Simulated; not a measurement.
Input for the program:
Input:
```yaml
crystal:
  periodic: [false, false, false]
  atoms:
    - {symbol: Si, position_ang: [1.29670000, -0.12590000, 0.26840000]}
    - {symbol: Si, position_ang: [-0.95230000, 0.08030000, 0.01870000]}
    - {symbol: H, position_ang: [2.18680000, 0.95230000, -0.18370000]}
    - {symbol: H, position_ang: [1.98600000, -1.37060000, -0.07560000]}
    - {symbol: H, position_ang: [-1.63230000, -0.34810000, 1.25010000]}
    - {symbol: H, position_ang: [-1.29840000, 1.48740000, -0.20760000]}
    - {symbol: H, position_ang: [-1.58660000, -0.67540000, -1.07020000]}
basis:
  gaussian:
    orbitals: cc-pVDZ
magnetization: {spin_polarized: true, initial_magnetization: 1}
correlation: {method: ccsd_t, diis_vectors: 4}
```

Question: What does this run give for the SCF-reference <S^2>, total energy, MP2 correlation energy, T1 diagnostic, coupled-cluster correlation energy (without the perturbative part)?

Answer: 
```json
{
  "SCF-reference <S^2>": "0.760",
  "total_energy": "-580.9659 Eh",
  "MP2 correlation energy": "-0.1932 Eh",
  "T1 diagnostic": "0.014",
  "coupled-cluster correlation energy (without the perturbative part)": "-0.2408 Eh"
}
```
